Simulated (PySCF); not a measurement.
## Lu(NC)3 relaxed at several levels

Computed with PySCF 2.14.0, PBE0, def2-SVP on the ligands, density fitting, scalar-relativistic core potentials, no spin-orbit coupling, vacuum. Each row is relaxed at its own level from the same template. Distances are means of the shortest metal–ligand contacts, charges and spins Mulliken's; removal energies are rigid, with the ligand's formal charge and no counterpoise, so too large; for an anion taken off a cation in vacuum most of it is the attraction of opposite charges, and multiply charged cations can part far more cheaply with an electron moved from ligand to metal. lcecp potentials hold a fixed number of 4f electrons in the core, out of states, spins and gaps. Ligands: NC cyanide bound by N.

```
level      basis on the metal  point group  M–NC (Å)  charge on M (e)  HOMO–LUMO gap (eV)  removal of one NC (eV)  strongest infrared band, degenerate modes summed (cm⁻¹)  unstable modes (below −25 cm⁻¹)
 PBE0  lcecp-1-SVP with ECP60          D3h     2.143             1.31                   –                    9.34                                                     2137                                0
```

What does the calculation give for PBE0, def2-SVP with ECP28?

point group: D3h, M–NC (Å): 2.114, charge on M (e): 1.55, HOMO–LUMO gap (eV): 5.43, removal of one NC (eV): 9.40, strongest infrared band, degenerate modes summed (cm⁻¹): 2136, unstable modes (below −25 cm⁻¹): 0.
```xyz
7

Lu    0.0000    0.0000    0.0000
N     2.1145    0.0000    0.0000
C     3.3013    0.0000    0.0000
N    -1.0572    1.8312    0.0000
C    -1.6506    2.8590    0.0000
N    -1.0572   -1.8312    0.0000
C    -1.6507   -2.8590    0.0000
```

One start shape was tried for each, so a minimum needn't be the lowest isomer.

Cost: 8 timed runs behind this (inputs of 7 atoms) needed 1 to 66 s of wall time each (median 26 s), on 2 to 4 threads of Arm Neoverse V2. The hosts were shared with other jobs.
